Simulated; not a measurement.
C2H6GeO2 can be A, `[OH][Ge]1([OH])[CH2][CH2]1`, or B, `C[O][Ge][O]C`.

Computed with an electronic-structure code on PBE0-D4/def2-TZVP structures; ΔE is electronic, products minus reactants. CCSD(T)/CBS is the MP2 limit (def2-TZVPP, def2-QZVPP) plus CCSD(T) − MP2 in def2-TZVPP, frozen cores. Functionals use def2-TZVPP. B3LYP here is the variant with VWN-RPA as its local correlation; programs differ in this. For Ge outer-core shells are correlated without core-valence functions, which leaves a few kJ/mol of doubt a bond. Scalar relativity is left out up to krypton. One conformer a species, not always the lowest.

Problem. Which is lower in electronic energy at CCSD(T)/CBS, and by how much? (An estimate is asked.)

Solution. The program gave: B, by 49.2 kJ/mol.

Problem. Give E(B) − E(A) in kJ/mol with CCSD/def2-TZVPP, r2SCAN-D4, ωB97M-V, B2PLYP, PBE0-D4, B3LYP, HF/def2-TZVPP. (An estimate is asked.)

Solution. The calculation gave: CCSD/def2-TZVPP -45.4, r2SCAN-D4 -57.2, ωB97M-V -66.3, B2PLYP -71.5, PBE0-D4 -55.0, B3LYP -92.6, HF/def2-TZVPP -80.2. None reverses the order clearly.

Largest T1 diagnostic: 0.015.

In def2-TZVPP, CCSD(T) changes the Hartree–Fock value by +37.3 kJ/mol (the triples alone add +2.5 kJ/mol) and MP2 changes it by +53.1 kJ/mol. From PBE to PBE0 (25 % exact exchange), in def2-TZVPP and without D4, E(B) − E(A) moves by +15.4 kJ/mol.

Wall times of runs on species here (11 atoms): PBE0-D4/def2-TZVPP single point (2 runs), 2.3 to 3.4 s each; B97M-V/def2-TZVPP single point, 5.5 s; PBE0-D4/def2-TZVP relaxation (2 runs), 18 to 73 s each; CCSD(T)/def2-TZVPP single point (2 runs), 2.3 to 4.9 min each. They ran on 4 threads of Arm Neoverse V1 (where recorded). Some hosts were shared, and the program was a development build.
